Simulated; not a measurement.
Task: These are the eigenvalues of the occupied orbitals of an atom or ion with whole-number occupations (hartree). Calculated with a radial shooting solver on a logarithmic mesh with Libxc functionals: scalar-relativistic Kohn-Sham, r2SCAN, spin-polarised, spherical densities, finite nucleus; meta-GGA in the generalised Kohn-Sham scheme; Fermi nuclear charge, rms radius of each element as measured or else 0.836 A^(1/3) + 0.57 fm.

1s down: -5656.934
1s up: -5656.934
2s up: -1109.120
2s down: -1109.120
2p up: -878.5535
2p down: -878.5534
3s up: -291.0933
3s down: -291.0841
3p up: -228.5086
3p down: -228.4986
3d up: -183.3934
3d down: -183.3856
4s up: -79.84875
4s down: -79.84462
4p up: -59.46064
4p down: -59.45835
4d up: -42.17954
4d down: -42.17639
4f up: -25.07522
4f down: -25.06778
5s up: -19.43487
5s down: -19.41181
5p up: -12.88225
5p down: -12.85102
5d up: -6.85963
5d down: -6.82409
6s up: -3.50907
6s down: -3.48462
6p up: -1.92638
6p down: -1.91166
5f up: -1.33579
5f down: -1.30340
7s up: -0.74030
7s down: -0.73770

Which element is it, and in what charge state? The configuration may be excited. Open shells, if any, are filled with parallel spins first.

Result: Z = 103, lawrencium, charge +2: Lr2+ in [Rn] 5f13 7s2. The list shows which subshells hold electrons but not how many an open one holds; the 1s level, -5656.9 hartree, gives Z - s = 106.4 by -(Z - s)^2/2, which with screening and relativity narrows Z to a few neighbours, and the depths of the outer levels then fix element, charge and occupations together.

Timing: the calculation behind this took 0.34 s on one thread (processor not recorded).
